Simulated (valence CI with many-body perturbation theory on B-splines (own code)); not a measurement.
Results of a calculation; reference values are marked as such.
**Ladder of approximations for Rf⁷²⁺**

Level of theory: relativistic CI+MBPT: four valence electrons over a frozen Dirac-Fock core [Ar] 3d10, radial functions for each j: 11 s, 11 p, 9 d, 7 f, 5 g, 2 h, 1 i, with the one-electron correlation potential Σ1, the two-electron term Σ2, the three-electron term Σ3, Breit, model QED; selected CI, second order for the rest (own B-spline code, finite nucleus).

No measured spectrum was set against this ion. As an estimate, large intervals hold to a few tenths of a per cent, small ones and those within an open d or f shell to about a per cent.

Each rung adds one term. CI alone is the Dirac-Coulomb CI over the frozen core; QED comes last and gives the full result, which names the levels. Energies are above (4s^2 4p1/2^2) J=0 on the same rung, in eV.

Levels are named by their leading jj configuration (3d3/2^4 stands for four electrons in 3d with j = 3/2), which in mixed levels can hold well under half, so a name can repeat and another be missing.

```tsv
Level	CI alone
(4s^2 4p1/2 4p3/2) J=1	616.5
(4s^2 4p1/2 4p3/2) J=2	623.2
(4s 4p1/2^2 4p3/2) J=2	802.8
(4s 4p1/2^2 4p3/2) J=1	826.0
(4s^2 4p1/2 4d3/2) J=2	882.5
(4s^2 4p1/2 4d3/2) J=1	915.6
(4s^2 4p1/2 4d5/2) J=2	1018.8
(4s^2 4p1/2 4d5/2) J=3	1021.1
(4s 4p1/2^2 4d3/2) J=1	1070.5
(4s 4p1/2^2 4d3/2) J=2	1077.6
(4s 4p1/2^2 4d5/2) J=3	1202.8
(4s 4p1/2^2 4d5/2) J=2	1216.0
(4s^2 4p3/2^2) J=2	1244.8
(4s^2 4p3/2^2) J=0	1259.8
(4s^2 4p1/2 4f5/2) J=3	1299.5
(4s^2 4p1/2 4f5/2) J=2	1310.5
```

Problem. What do these energies become with core correlation, Breit and QED?

Solution. (4s^2 4p1/2 4p3/2) J=1 611.1 (-5.35); (4s^2 4p1/2 4p3/2) J=2 617.6 (-5.61); (4s 4p1/2^2 4p3/2) J=2 796.8 (-6.00); (4s 4p1/2^2 4p3/2) J=1 819.4 (-6.66); (4s^2 4p1/2 4d3/2) J=2 874.5 (-8.01); (4s^2 4p1/2 4d3/2) J=1 906.4 (-9.22); (4s^2 4p1/2 4d5/2) J=2 1008.9 (-9.97); (4s^2 4p1/2 4d5/2) J=3 1011.0 (-10.10); (4s 4p1/2^2 4d3/2) J=1 1062.2 (-8.32); (4s 4p1/2^2 4d3/2) J=2 1069.0 (-8.57); (4s 4p1/2^2 4d5/2) J=3 1192.3 (-10.52); (4s 4p1/2^2 4d5/2) J=2 1205.5 (-10.57); (4s^2 4p3/2^2) J=2 1234.0 (-10.83); (4s^2 4p3/2^2) J=0 1249.0 (-10.80); (4s^2 4p1/2 4f5/2) J=3 1287.9 (-11.56); (4s^2 4p1/2 4f5/2) J=2 1299.1 (-11.40).

Problem. How does the ionisation energy move along the ladder, and which term matters most?

Solution. CI alone 6111.7, + Σ1 6114.2, + Σ2 6115.0, + Σ3 6114.8, + Breit 6102.4, + QED 6101.4 eV. The largest step is Breit, -12.4 eV. NIST lists 6100 ± 70 eV (theoretical).

The calculation behind this took 3.1 min on one thread of Arm Neoverse V2. The host was shared with other jobs.
